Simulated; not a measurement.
# Worked example: the step energy

An elementary step of CH9ClSi2, singlet (CH₈Si₂ ([CH3][SiH2][SiH3]) + HCl → CH₅ClSi ([CH3][SiH2][Cl]) + SiH₄; Si–Si, H–Cl broken or loosened, Si–Cl, Si–H formed or tightened). “Start” and “end” are the PBE0-D4/def2-TZVP structures reached by relaxing down either side of its saddle point, with the molecules still in contact.

Computed with an electronic-structure code (basis: def2-TZVPP and def2-QZVPP); correlated methods freeze the cores.

Energies in eV:

| quantity | end | start |
| --- | --- | --- |
| Hartree–Fock, triple zeta (X = 3) | -29403.82621 | -29402.55538 |
| Hartree–Fock, quadruple zeta (X = 4) | -29404.73469 | -29403.45155 |
| MP2 correlation, X = 3 | -17.51842 | -17.68706 |
| MP2 correlation, X = 4 | -18.89612 | -19.05360 |
| CCSD(T) correlation, X = 3 | -20.27134 | -20.53281 |

Task: Work out the step energy at the basis limit: extrapolate Hartree–Fock as E(X) = E∞ + A exp(−7.88 √X) and the MP2 correlation as E(X) = E∞ + B X^−2.97 (the exponents that Neese and Valeev fitted for def2-TZVPP and QZVPP), then add CCSD(T) − MP2 in triple zeta.

Result: Each step is linear, so take the differences first (end − start): Hartree–Fock -1.27083 (X = 3) and -1.28314 (X = 4); MP2 correlation 0.16864 and 0.15748; CCSD(T) correlation 0.26147.
Two points give E∞ = E(4) + w [E(4) − E(3)], with w = 1/(exp(7.88 (2 − √3)) − 1) = 0.1377 for Hartree–Fock and w = 1/((4/3)^2.97 − 1) = 0.7407 for the correlation.
Hartree–Fock: -1.28314 + 0.1377 × (-0.01231) = -1.2848 eV.
MP2 correlation: 0.15748 + 0.7407 × (-0.01116) = 0.1492 eV.
CCSD(T) − MP2: 0.26147 − 0.16864 = 0.0928 eV.
Sum: -1.2848 + 0.1492 + 0.0928 = -1.0428 eV, or -24.05 kcal/mol. Plain CCSD(T) in triple zeta gives -1.0094 eV, so the larger basis shifts the result by -0.0334 eV.

No T1 diagnostic of these runs exceeds 0.013.

Labels in which every atom is bracketed show which atoms are joined, not bond orders.

For scale, one of the runs: CCSD(T)/def2-TZVPP, 283 basis functions, launched by `dft run in.yaml --threads 8 --pin off --events-out ev --progress --plain --max-ram 19148MiB`. Time: 54 s of wall clock on 8 CPU threads of an Intel Xeon Platinum 8259CL; the host was shared. Peak host memory: 7.6 GiB.
